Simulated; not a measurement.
Values are calculated unless marked as measured or tabulated.
Species: At IV. Configuration: [Hg] 6p2. Code: a radial shooting solver on a logarithmic mesh with Libxc functionals. Model: scalar-relativistic Kohn-Sham, PBEsol, spin-polarised, spherical densities, finite nucleus; open shells are filled with parallel spins first (spin-orbit coupling, left out, can overturn this in heavy ions); Fermi nuclear charge, rms radius 5.5391 fm.

Normalised radial functions P(r) = r R(r), r in bohr:

```
   r/bohr * 5d up, o 6s up (the largest magnitude, 1.06, reaches the edge; | marks zero, & curves that meet)
 0.001689                             * o
 0.002271                             * o
 0.003053                             * o
 0.004105                             * o
 0.005564                             *  o
  0.00748                             *  o
  0.01006                             * o
  0.01363                             *o
  0.01832                             o*
  0.02464                           o |*
  0.03339                         o   |  *
  0.04489                         o   |    *
  0.06036                           o |      *
  0.08115                             | o       *
     0.11                             |    o   *
   0.1479                             |   o*
   0.1988                         * o |
   0.2694                *    o       |
   0.3622                *        o   |
    0.487                             *      o
     0.66                             |           o    *
   0.8874                             | o                        *
    1.193               o             |                        *
    1.604       o                     |              *
    2.174           o                 |     *
    2.923                    o        | *
    3.929                           o *
    5.325                             &
     7.16                             &
```

5d up: eigenvalue -69.737 eV, 2 radial nodes at r = 0.174, 0.490 bohr, <r> = 1.12 bohr, 90 % of the charge inside 1.66 bohr. 6s up: eigenvalue -48.053 eV, 5 radial nodes at r = 0.0176, 0.0715, 0.184, 0.411, 0.928 bohr, <r> = 1.85 bohr, 90 % of the charge inside 2.63 bohr.

Timing: the calculation behind this took 0.5 s of wall time on one thread (processor not recorded).
